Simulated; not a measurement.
`O[SiH2]C[SiH2]Cl` → `[SiH3]CO[SiH2]Cl`  (isomerisation)

Computed with an electronic-structure code on PBE0-D4/def2-TZVP structures; ΔE is electronic, products minus reactants. CBS: MP2 limit from def2 TZ/QZ plus the TZ coupled-cluster correction, frozen cores. DFT in def2-TZVPP. B3LYP here is the variant with VWN-RPA as its local correlation; programs differ in this. Each species was taken in one conformer, which may not be the lowest.

**Question.** Is it downhill or uphill in electronic energy at CCSD(T)/CBS, and by how much? (Estimate.)

**Answer.** Computed: Uphill: ΔE = +114.1 kJ/mol.

**Question.** What do these levels give: B2PLYP, PBE, B3LYP, CCSD(T)/def2-TZVPP, MP2/def2-QZVPP, SCS-MP2/def2-QZVPP? (Estimate.)

**Answer.** The calculation gave: B2PLYP 106.4, PBE 106.4, B3LYP 100.4, CCSD(T)/def2-TZVPP 110.3, MP2/def2-QZVPP 121.3, SCS-MP2/def2-QZVPP 112.7 kJ/mol.

Largest T1 diagnostic among the species: 0.011.

From PBE to PBE0 (25 % exact exchange), in def2-TZVPP and without D4, ΔE moves by +5.0 kJ/mol. In def2-TZVPP, CCSD(T) changes the Hartree–Fock value by +11.8 kJ/mol (the triples alone add +0.7 kJ/mol) and MP2 changes it by +20.8 kJ/mol.

Wall-clock times of runs on species here (12 atoms): PBE0-D4/def2-TZVPP single point (2 runs), 5.5 s each; CCSD(T)/def2-TZVPP single point (2 runs), 4.1 to 5.1 min each. They ran on 4 threads of Arm Neoverse V1 or Arm Neoverse V2. The hosts were shared, so the times are rough. The program was a development build.
